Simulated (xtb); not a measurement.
C2H9BSi, SMILES CB(C)[SiH3]. All values are semi-empirical tight-binding results from xtb (GFN2-xTB unless named), good for trends rather than for accurate numbers. Geometry optimised at GFN2-xTB. This is a generated structure with no PubChem entry under its InChIKey; it may be hypothetical.

Optimised geometry:

```xyz
13

B      0.2998    -0.2599     0.2854
C      1.8097    -0.4674    -0.1158
H      2.2487    -1.3873     0.2698
H      2.3830     0.3497     0.3299
H      2.0026    -0.4214    -1.1864
C     -0.2150    -0.8947     1.6328
H     -0.8594    -1.7434     1.3925
H     -0.8410    -0.2120     2.2073
H      0.5680    -1.2693     2.2907
Si    -0.9118     0.7778    -0.8680
H     -2.2509     1.0225    -0.3070
H     -1.1580     0.1286    -2.1676
H     -0.3954     2.1153    -1.2058
```
Charge 0, spin multiplicity 1.

```json
{
  "orbital_gap": "3.03 eV",
  "dipole_moment": "1.84 D",
  "zero_point_energy": "62.4 kcal/mol",
  "G − E(el) at 298.15 K (modified RRHO)": "42.4 kcal/mol",
  "static polarisability (D4 model)": "67.7 bohr³",
  "solvation energy, GFN2-xTB/ALPB(water)": "-1.0 kcal/mol",
  "solvation energy, GFN2-xTB/ALPB(methanol)": "-3.9 kcal/mol"
}
```

**Question.** Give the atomic charges and the Wiberg bond orders between heavy atoms. (Estimate from the structure and the level; the computed values follow.)

**Answer.** charges (e) B1 0.18, C2 -0.19, H3 0.03, H4 0.05, H5 0.03, C6 -0.19, H7 0.04, H8 0.03, H9 0.03, Si10 0.38, H11 -0.13, H12 -0.13, H13 -0.13. Bond orders B1–C2 1.06, B1–C6 1.06, B1–Si10 0.89.
